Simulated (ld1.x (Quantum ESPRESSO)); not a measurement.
plutonium PAW: all-electron and pseudo phase curves

| Quantity | Value |
| --- | --- |
| Element | Pu |
| Generator | ld1.x (Quantum ESPRESSO) 7.5 |
| Type | PAW |
| Functional | LDA (PZ) |
| Relativity | fully relativistic |
| Frozen core | [Xe] 4f14 |
| Valence charge | 26 |
| Reference configuration | 5d10 5f6 6s2 6p6 6d0 7s1 7p1 |
| Partial waves | 6s (bound): rcut 1.80, rcutus 2.10 bohr; 7s (bound): rcut 1.80, rcutus 2.10 bohr; 6p (bound): rcut 2.80, rcutus 3.30 bohr; 7p (bound): rcut 2.80, rcutus 3.30 bohr; 5d (bound): rcut 1.20, rcutus 1.65 bohr; 6d (bound, empty): rcut 1.20, rcutus 1.65 bohr; 5f (bound): rcut 1.50, rcutus 1.70 bohr; 5f channel at 4.8 Ry: rcut 1.50, rcutus 1.70 bohr |
| Local potential | all-electron potential smoothed inside 1.95 bohr (lloc = -2) |
| Core correction | Bessel-smoothed model core, default radius (core density twice the valence density) |
| Augmentation charge | BESSEL, radius 0.90 bohr |

Open shells are filled in proportion to 2j + 1 (rel_dist='average').

The phase is arctan(r·u′/u) with u = r·R(r), unwrapped; energies in Ry, scanned from -10 to 5 Ry. A pole is an energy at which the radial function vanishes at the test radius. The pseudo phase is shifted by a multiple of π to meet the all-electron one at the reference energy, and phase errors are pseudo minus all-electron; the curves can meet again beyond the range given. Levels narrower than the energy grid can be missing from the lists of poles.

Question: For each channel, where are the poles, and over which energies does the pseudopotential scatter like the atom?

Answer:

| channel | radius (bohr) | reference energy (Ry) | poles, all-electron | poles, pseudo | unbroken range about the reference energy with phases within 0.05 rad | phase error 1 Ry above the reference energy (rad) |
| --- | --- | --- | --- | --- | --- | --- |
| p1/2 | 3.58 | -0.16 | -2.29, 1.72 | -2.29, 1.55 | below 2.1 | -0.015 |
| p3/2 | 3.58 | -0.12 | -1.51, 2.37 | -1.51, 2.35 | -5.1 to 4.1 | -0.010 |
| d3/2 | 3.58 | -0.22 | 0.26, 4.09 | 0.26, 4.17 | below 1.8 | +0.001 |
| d5/2 | 3.58 | -0.18 | 0.36, 4.27 | 0.36, 4.34 | the whole range | +0.001 |
| f5/2 | 3.58 | -0.30 | -0.26, 2.57 | -0.26, 2.57 | the whole range | +0.002 |
| f7/2 | 3.58 | -0.23 | -0.17, 2.61 | -0.17, 2.61 | the whole range | +0.002 |

The ghost test of this file was not conclusive.

Phases in the d3/2 channel:

```json
{"E (Ry)": "-10.00", "all-electron": "1.482", "pseudo": "1.482"}
{"E (Ry)": "-9.76", "all-electron": "1.480", "pseudo": "1.480"}
{"E (Ry)": "-9.52", "all-electron": "1.479", "pseudo": "1.479"}
{"E (Ry)": "-9.28", "all-electron": "1.478", "pseudo": "1.478"}
{"E (Ry)": "-9.04", "all-electron": "1.477", "pseudo": "1.477"}
{"E (Ry)": "-8.80", "all-electron": "1.476", "pseudo": "1.476"}
{"E (Ry)": "-8.56", "all-electron": "1.474", "pseudo": "1.474"}
{"E (Ry)": "-8.32", "all-electron": "1.473", "pseudo": "1.473"}
{"E (Ry)": "-8.08", "all-electron": "1.471", "pseudo": "1.471"}
{"E (Ry)": "-7.84", "all-electron": "1.470", "pseudo": "1.470"}
{"E (Ry)": "-7.60", "all-electron": "1.468", "pseudo": "1.468"}
{"E (Ry)": "-7.36", "all-electron": "1.466", "pseudo": "1.466"}
{"E (Ry)": "-7.12", "all-electron": "1.464", "pseudo": "1.464"}
{"E (Ry)": "-6.88", "all-electron": "1.463", "pseudo": "1.463"}
{"E (Ry)": "-6.64", "all-electron": "1.461", "pseudo": "1.461"}
{"E (Ry)": "-6.40", "all-electron": "1.458", "pseudo": "1.458"}
{"E (Ry)": "-6.16", "all-electron": "1.456", "pseudo": "1.456"}
{"E (Ry)": "-5.92", "all-electron": "1.454", "pseudo": "1.454"}
{"E (Ry)": "-5.68", "all-electron": "1.451", "pseudo": "1.451"}
{"E (Ry)": "-5.44", "all-electron": "1.448", "pseudo": "1.448"}
{"E (Ry)": "-5.20", "all-electron": "1.446", "pseudo": "1.446"}
{"E (Ry)": "-4.96", "all-electron": "1.442", "pseudo": "1.442"}
{"E (Ry)": "-4.72", "all-electron": "1.439", "pseudo": "1.439"}
{"E (Ry)": "-4.48", "all-electron": "1.435", "pseudo": "1.435"}
{"E (Ry)": "-4.24", "all-electron": "1.431", "pseudo": "1.431"}
{"E (Ry)": "-4.00", "all-electron": "1.427", "pseudo": "1.427"}
{"E (Ry)": "-3.76", "all-electron": "1.422", "pseudo": "1.422"}
{"E (Ry)": "-3.52", "all-electron": "1.417", "pseudo": "1.417"}
{"E (Ry)": "-3.28", "all-electron": "1.410", "pseudo": "1.410"}
{"E (Ry)": "-3.04", "all-electron": "1.403", "pseudo": "1.403"}
{"E (Ry)": "-2.80", "all-electron": "1.396", "pseudo": "1.396"}
{"E (Ry)": "-2.56", "all-electron": "1.386", "pseudo": "1.386"}
{"E (Ry)": "-2.32", "all-electron": "1.375", "pseudo": "1.375"}
{"E (Ry)": "-2.08", "all-electron": "1.362", "pseudo": "1.362"}
{"E (Ry)": "-1.84", "all-electron": "1.346", "pseudo": "1.346"}
{"E (Ry)": "-1.60", "all-electron": "1.325", "pseudo": "1.325"}
{"E (Ry)": "-1.36", "all-electron": "1.296", "pseudo": "1.296"}
{"E (Ry)": "-1.12", "all-electron": "1.252", "pseudo": "1.252"}
{"E (Ry)": "-0.88", "all-electron": "1.179", "pseudo": "1.179"}
{"E (Ry)": "-0.64", "all-electron": "1.019", "pseudo": "1.019"}
{"E (Ry)": "-0.40", "all-electron": "0.431", "pseudo": "0.431"}
{"E (Ry)": "-0.16", "all-electron": "-1.032", "pseudo": "-1.032"}
{"E (Ry)": "0.08", "all-electron": "-1.454", "pseudo": "-1.454"}
{"E (Ry)": "0.32", "all-electron": "-1.597", "pseudo": "-1.597"}
{"E (Ry)": "0.56", "all-electron": "-1.682", "pseudo": "-1.681"}
{"E (Ry)": "0.80", "all-electron": "-1.753", "pseudo": "-1.752"}
{"E (Ry)": "1.04", "all-electron": "-1.833", "pseudo": "-1.831"}
{"E (Ry)": "1.28", "all-electron": "-1.946", "pseudo": "-1.942"}
{"E (Ry)": "1.52", "all-electron": "-2.153", "pseudo": "-2.143"}
{"E (Ry)": "1.76", "all-electron": "-2.649", "pseudo": "-2.615"}
{"E (Ry)": "2.00", "all-electron": "-3.596", "pseudo": "-3.546"}
{"E (Ry)": "2.24", "all-electron": "-4.161", "pseudo": "-4.136"}
{"E (Ry)": "2.48", "all-electron": "-4.386", "pseudo": "-4.373"}
{"E (Ry)": "2.72", "all-electron": "-4.499", "pseudo": "-4.490"}
{"E (Ry)": "2.96", "all-electron": "-4.566", "pseudo": "-4.559"}
{"E (Ry)": "3.20", "all-electron": "-4.612", "pseudo": "-4.606"}
{"E (Ry)": "3.44", "all-electron": "-4.647", "pseudo": "-4.641"}
{"E (Ry)": "3.68", "all-electron": "-4.674", "pseudo": "-4.668"}
{"E (Ry)": "3.92", "all-electron": "-4.697", "pseudo": "-4.691"}
{"E (Ry)": "4.16", "all-electron": "-4.718", "pseudo": "-4.712"}
{"E (Ry)": "4.40", "all-electron": "-4.737", "pseudo": "-4.730"}
{"E (Ry)": "4.64", "all-electron": "-4.756", "pseudo": "-4.748"}
{"E (Ry)": "4.88", "all-electron": "-4.776", "pseudo": "-4.766"}
```

The run behind this took 5 s of wall time on one thread (processor not recorded).
